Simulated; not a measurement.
The numbers below are computed, except where a source is named.
Species: Te2.5+. Configuration: [Kr] 4d10 5s2 5p(up 1.25, down 0.25) (fractional occupations, a model configuration). Code: a radial shooting solver on a logarithmic mesh with Libxc functionals. Model: scalar-relativistic Kohn-Sham, BLYP, spin-polarised, spherical densities, finite nucleus; Fermi nuclear charge, rms radius 4.7423 fm.

Normalised radial functions P(r) = r R(r), r in bohr:

r,4d up,5s down
0.003979,0.0001,0.0710
0.00613,0.0004,0.0931
0.009366,0.0014,0.1123
0.01431,0.0045,0.1174
0.02187,0.0137,0.0893
0.03369,0.0403,0.0070
0.05148,0.1060,-0.1157
0.07866,0.2429,-0.1927
0.1202,0.4511,-0.0811
0.1851,0.5991,0.2022
0.2829,0.3798,0.2409
0.4323,-0.3283,-0.1986
0.6606,-1.0157,-0.4116
1.018,-1.0059,0.2125
1.555,-0.5089,0.8123
2.376,-0.1286,0.6449
3.631,-0.0123,0.1954
5.592,-0.0003,0.0167

4d up: eigenvalue -66.339 eV, 1 radial node at r = 0.364 bohr, <r> = 0.968 bohr, 90 % of the charge inside 1.48 bohr. 5s down: eigenvalue -37.156 eV, 4 radial nodes at r = 0.0346, 0.137, 0.368, 0.910 bohr, <r> = 1.95 bohr, 90 % of the charge inside 2.81 bohr.

Run time: the run behind this took 0.31 s on one thread (processor not recorded).
